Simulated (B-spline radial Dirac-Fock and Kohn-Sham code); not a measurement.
**Binding energies of Ra⁵⁸⁺**

System: the Ra⁵⁸⁺ ion, 1s2 2s2 2p6 3s2 3p6 3d10 4s2; nuclear rms radius 5.7211 fm (A = 226).

Model: ΔSCF Dirac-Fock with Breit, self-energy and vacuum polarisation, finite nucleus, configuration average. Program: a B-spline atomic structure program. Correlation and solid-state effects are left out. Energies are counted from the vacuum level.

All terms are in eV, carry their sign (relaxation lowers the binding energy) and add up to the binding energy; ⟨r⟩ is the mean radius of the orbital in the initial state.

```csv
subshell,−ε (Koopmans),relaxation,Breit,QED,binding energy,⟨r⟩ (bohr)
K,108122.4,-57.69,-410.18,-218.90,107435.6,0.015
L1,22792.9,-20.99,-50.85,-35.40,22685.7,0.060
L2,22057.3,-25.75,-83.41,-2.13,21946.0,0.049
L3,18962.8,-21.22,-46.53,-4.46,18890.5,0.059
M1,8102.5,-3.57,-11.34,-8.70,?,0.154
M2,7776.5,-4.40,-18.40,-0.82,7752.8,0.145
M3,7031.8,-3.38,-10.01,-1.29,7017.1,0.161
M4,6536.4,-4.92,-8.75,0.55,6523.3,0.139
M5,6381.1,-4.43,-6.07,0.16,6370.7,0.144
N1,3966.6,-0.32,-3.95,-2.96,3959.3,0.305
```

Q: Which binding energy belongs in the row of M1?

A: 8078.9 eV, the sum of the terms in that row (to rounding).

For the deepest level, K (1s), the Breit terms make up -0.382 % of the binding energy, QED -0.204 % and orbital relaxation -0.054 %.

Going to the tabulated ground configuration of the next ion removes an electron from N1 (4s), computed at 3959.3 eV. NIST lists 3959 ± 6 eV as the ionisation energy of this species (theoretical), -0.33 eV from the computed value, within the stated uncertainty.
